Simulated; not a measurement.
Consider the hydrogenolysis of a C–C bond: `C[CH](C)[Zn][Cl]` + H₂ → `C[CH2][Zn][Cl]` + CH₄.

Isolated molecules relaxed with PBE0-D4/def2-TZVP; ΔE leaves out vibrations. CCSD(T)/CBS is the MP2 limit (def2-TZVPP, def2-QZVPP) plus CCSD(T) − MP2 in def2-TZVPP, frozen cores. This one scheme is used for every species. Functionals use def2-TZVPP. HSE06 is defined as in plane-wave codes. Scalar relativity is left out up to krypton. One conformer a species, not always the lowest.

| level | ΔE (kJ/mol) | difference from CCSD(T)/CBS |
| --- | --- | --- |
| LDA (SPW92) | -69.4 | 5.7 |
| revPBE-D4 | -67.1 | 8.0 |
| PBE0-D4 | -77.2 | -2.1 |
| ωB97X-V | -77.7 | -2.6 |
| r2SCANh | -79.7 | -4.6 |
| HSE06 | -82.5 | -7.4 |
| LC-ωPBE | -83.9 | -8.8 |
| MP2/def2-TZVPP | -71.6 | 3.5 |
| MP2/def2-QZVPP | -71.3 | 3.8 |
| MP2/CBS(def2) | -71.1 | 4.0 |
| CCSD(T)/CBS | -75.1 | 0 |

Largest T1 diagnostic among the species: 0.013.

From BLYP to BHLYP (50 % exact exchange), in def2-TZVPP and without D4, ΔE moves by −3.7 kJ/mol. The D4 term adds +9.9 kJ/mol with B3LYP and +5.4 kJ/mol with PBE0; it sums over pairs of atoms, weighted by their polarisabilities, and B3LYP, whose exchange is more repulsive, gets the larger term. Leaving LDA and LC-ωPBE aside and taking each functional with its dispersion term where it has one, the values, not all of them listed here, spread over 16.5 kJ/mol, from BHLYP-D4 to revPBE-D4. LDA lies +10.1 kJ/mol from PBE without D4.

CCSD(T)/CBS has its own doubt, a few kJ/mol, so smaller differences from it don't rank the levels.

B3LYP here is the variant with VWN-RPA as its local correlation; programs differ in this.

Wall-clock times of runs on species here (2 to 12 atoms): CCSD(T)/def2-TZVPP single point (2 runs), 0.1 to 0.55 s each on 2 threads; PBE0-D4/def2-TZVPP single point (4 runs), 0.05 to 3.6 s each on 2 to 4 threads; LC-wPBE/def2-TZVPP single point (2 runs), 1.9 to 3.2 s each on 4 threads; PBE0-D4/def2-TZVP vibrational analysis (4 runs), 0.15 s to 3.1 min each on 2 to 4 threads. They ran on Arm Neoverse V2 or Intel Xeon Platinum 8488C (where recorded). Some hosts were shared with other jobs. The program was a development build.
